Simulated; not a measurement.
Species: the seaborgium ion Sg+. Configuration: [Rn] 5f14 6d3 7s2. Calculated with a radial shooting solver on a logarithmic mesh with Libxc functionals: scalar-relativistic Kohn-Sham, r2SCAN, spin-unpolarised, spherical densities, finite nucleus; meta-GGA in the generalised Kohn-Sham scheme; Fermi nuclear charge, rms radius 5.97 fm (estimated from 0.836 A^(1/3) + 0.57 fm). Some entries of the table are withheld. Estimate them.

orbital,occ.,eigenvalue (hartree),<1/r> (bohr^-1),<r^2> (bohr^2)
1s,2,-6095.967,163.2,(1)
2s,2,-1210.154,38.59,0.002492
2p,6,-943.1876,29.10,0.002455
3s,2,-319.9436,13.95,0.01607
3p,6,-247.8852,(2),0.01853
3d,10,-198.7169,10.31,0.01570
4s,2,-88.85843,(3),0.07220
4p,6,-65.42840,5.123,0.08851
4d,10,-46.60237,4.600,0.09557
4f,14,-28.35202,4.249,0.08823
5s,2,-21.84225,2.846,0.2880
5p,6,-14.24389,2.380,0.3778
5d,10,(4),2.020,0.4970
6s,2,-3.73163,1.243,1.311
6p,6,-1.85915,0.9522,2.099
5f,14,-1.45798,1.524,0.8780
7s,2,-0.52832,(5),8.736
6d,3,-0.43629,0.5974,(6)

Answer. 
(1) 1s <r^2> (bohr^2): 0.0001702
(2) 3p <1/r> (bohr^-1): 11.36
(3) 4s <1/r> (bohr^-1): 6.107
(4) 5d eigenvalue (hartree): -7.58231
(5) 7s <1/r> (bohr^-1): 0.4511
(6) 6d <r^2> (bohr^2): 5.389

Time and hardware: the calculation behind this took 0.23 s (wall time) on one thread (processor not recorded).
